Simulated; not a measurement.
Reactions of C3H6AlBr, SMILES `C=[C](Br)[AlH][CH3]`.

Computed with an electronic-structure code on PBE0-D4/def2-TZVP structures; ΔE is electronic, products minus reactants. CCSD(T)/CBS adds triple-zeta CCSD(T) − MP2 to the extrapolated MP2 energy (def2 sets, frozen cores). This one scheme is used for every species, atoms too. DFT in def2-TZVPP. No spin–orbit coupling; open shells (•) take unrestricted orbitals. Spin–orbit coupling would lower the free atoms: a little for Al, C; clearly for Br. def2 core potentials past Kr. Bonds to Br, I are less sure, by a few kJ/mol each and by 10 to 20 or more in all where they break to atoms, as the def2 sets lack core-valence functions. Scalar relativity is left out up to krypton. One conformer a species, not always the lowest. Close contacts that the SMILES don't draw, and that count in the energies: S···Al 2.50 Å in `[CH3][AlH][CH2]S`.

```
                                                             reaction  CCSD/CBS(def2) (eV)  B2PLYP (eV)
            `C=[C](Br)[AlH][CH3]` + HCl → `C=C(Cl)Br` + `[CH3][AlH2]`                 1.00         0.93
        `C=[C](Br)[AlH][CH3]` + `C#CO` → `C#C[O][AlH][CH3]` + `C=CBr`                -1.50        -1.55
                      `C=[C](Br)[AlH][CH3]` → Al• + Br• + 3 C• + 6 H•                40.24        40.38
         `C=[C](Br)[AlH][CH3]` + CH₃SH → `[CH3][AlH][CH2]S` + `C=CBr`                 0.05         0.04
                         `C=[C](Br)[AlH][CH3]` → `C/C=[C](\[AlH2])Br`                 0.38         0.38
               `C=[C](Br)[AlH][CH3]` + HI → `[CH3][AlH][I]` + `C=CBr`                -1.52        -1.50
`C=[C](Br)[AlH][CH3]` + `C[SiH2]O` → `[CH3][AlH][O][SiH2]C` + `C=CBr`                -1.55        -1.58
                `C=[C](Br)[AlH][CH3]` + H₂ → `C=[CH][AlH][CH3]` + HBr                -0.65        -0.61
          `C=[C](Br)[AlH][CH3]` + CH₃OH → `C=C(Br)OC` + `[CH3][AlH2]`                 0.80         0.71
          `C=[C](Br)[AlH][CH3]` + `FCS` → `[CH3][AlH][S]CF` + `C=CBr`                -1.00        -1.00
```

Task: Give the CCSD(T)/CBS values in the same order. (Best estimate.)

Result: The calculation gave: 0.98, -1.47, 40.88, 0.02, 0.38, -1.50, -1.52, -0.57, 0.79, -1.00 eV.

Largest T1 diagnostic: 0.018, for Al•.

Wall-clock times of runs on species here (2 to 14 atoms): PBE0-D4/def2-TZVPP single point (21 runs), 0.05 to 5 s each; PBE0-D4/def2-TZVP relaxation (21 runs), 0.15 to 61 s each; CCSD(T)/def2-TZVPP single point (21 runs), 0.1 s to 9.4 min each; PBE0-D4/def2-TZVP vibrational analysis (16 runs), 0.15 s to 3.7 min each. They ran on 2 to 4 threads of various AMD EPYC, Arm Neoverse and Intel Xeon processors (where recorded). Some hosts were shared, so the times are rough. The program was a development build.
